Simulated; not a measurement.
Problem. These are the eigenvalues of the occupied orbitals of an atom or ion with whole-number occupations (hartree). All-electron calculation, Dirac Kohn-Sham, PBE, spin-unpolarised, spherical densities, finite nucleus; Fermi nuclear charge, rms radius of each element as measured or else 0.836 A^(1/3) + 0.57 fm. Program: a radial shooting solver on a logarithmic mesh with Libxc functionals.

| orbital | eigenvalue |
|---|---|
| 1s1/2 | -3923.240 |
| 2s1/2 | -723.5488 |
| 2p1/2 | -697.4998 |
| 2p3/2 | -578.0839 |
| 3s1/2 | -180.3895 |
| 3p1/2 | -168.4319 |
| 3p3/2 | -141.1660 |
| 3d3/2 | -121.7861 |
| 3d5/2 | -116.1599 |
| 4s1/2 | -44.80278 |
| 4p1/2 | -39.44759 |
| 4p3/2 | -32.46361 |
| 4d3/2 | -23.81039 |
| 4d5/2 | -22.51535 |
| 4f5/2 | -11.17740 |
| 4f7/2 | -10.85124 |
| 5s1/2 | -9.59420 |
| 5p1/2 | -7.57571 |
| 5p3/2 | -6.00983 |
| 5d3/2 | -3.05773 |
| 5d5/2 | -2.83089 |
| 6s1/2 | -1.47560 |
| 6p1/2 | -0.91870 |
| 6p3/2 | -0.67501 |
| 6d3/2 | -0.09559 |
| 7p1/2 | -0.06571 |

Which element is it, and in what charge state? The configuration may be excited. Open shells, if any, fill j = l - 1/2 first.

Solution. Z = 89, actinium, charge 0: Ac in [Rn] 6d2 7p1. The list shows which subshells hold electrons but not how many an open one holds; the 1s level, -3923.2 hartree, gives Z - s = 88.6 by -(Z - s)^2/2, which with screening and relativity narrows Z to a few neighbours, and the depths of the outer levels then fix element, charge and occupations together.

Run time: the run behind this took 0.18 s of wall time on one thread of AMD EPYC 7R43. The host was shared with other jobs.
